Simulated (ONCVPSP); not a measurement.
**What one change does to a pseudopotential (Ac, ONCV)**

Ac, optimised norm-conserving Vanderbilt (ONCV), made with ONCVPSP 4.0.1 (PBE, scalar-relativistic). Core [Xe] 4f14 5d10, reference 6s2 6p6 6d1 7s2. Waves: 6s+7s: rc 3.05 bohr, ncon 4, nbas 8, qcut 3 1/bohr, 2 projectors; 6p: rc 2.85 bohr, ncon 4, nbas 7, qcut 5.7 1/bohr, 2 projectors, debl 1.5 Ha; 6d: rc 3.00 bohr, ncon 4, nbas 8, qcut 2.7 1/bohr, 2 projectors, debl 3.2 Ha; f scattering state at 0.3 Ha: rc 3.05 bohr, ncon 3, nbas 7, qcut 4.2 1/bohr, 2 projectors, debl 0.5 Ha. Local part: polynomial inside 2.15 bohr (lpopt 5, dvloc0 6 Ha). Core correction: polynomial model core, fcfact 0.55.

In the f channel the program set the typed energies aside and used 0.001, 0.501 Ha.

All-electron outer shells of the reference configuration (PBE, scalar-relativistic, ld1.x):

```tsv
shell	level (eV)	outermost node (bohr)	outermost maximum (bohr)
5d	-80.13	0.45	0.86
6s	-40.59	0.84	1.45
6p	-20.12	0.95	1.75
7s	-3.94	1.90	3.76
6d	-2.25	1.17	2.65
```

Change: all radii but the core radius scaled by about 1.05 (s 3.20, p 3.00, d 3.14, f 3.20 bohr); local potential polynomial inside 2.26 bohr (lpopt 5, dvloc0 6 Ha).

Cutoffs: the cutoffs (Ha) at which the residual kinetic energy of the hardest occupied pseudo-wave falls to 1 and 0.1 mHa per electron; they do not see the model core or the augmentation charge, which bear on the density cutoff. Errors are all-electron minus pseudo energies relative to the spin-unpolarised reference configuration.

Q: How do hardness, ghosts and transferability respond?

A: The potential gets neither clearly harder nor softer (8.2 Ha and 11 Ha → 8.0 Ha and 10 Ha); the errors of the 3 common tests hardly move; neither file shows a bound ghost.

```csv
quantity,base,changed
"cutoff, loose",8.2 Ha,8.0 Ha
"cutoff, tight",11 Ha,10 Ha
loose cutoff by channel,"s 2.7 Ha, p 8.2 Ha, d 3.8 Ha","s 2.8 Ha, p 8.0 Ha, d 3.8 Ha"
bound ghosts,none,none
GHOST(+) flags under 300 eV,none,none
tests with a reliable result,3 of 4,3 of 4
"error for 6s2 6p6 6d1 7s1, meV [ΔE 6.26 eV]",-4.4,-4.4
"error for 6s2 6p6 6d1 7s0, meV [ΔE 17.51 eV]",-21,-22
"error for 6s2 6p6 6d1.5 7s1.5, meV [ΔE 0.86 eV]",-4.2,-4.2
"rms error of d²Exc/dni dnj with the model core, mHa",1.92,1.94
```

Of two timed runs behind this, the shorter needed 6.9 s of wall time and the longer 7.5 s, on one thread (processor not recorded).
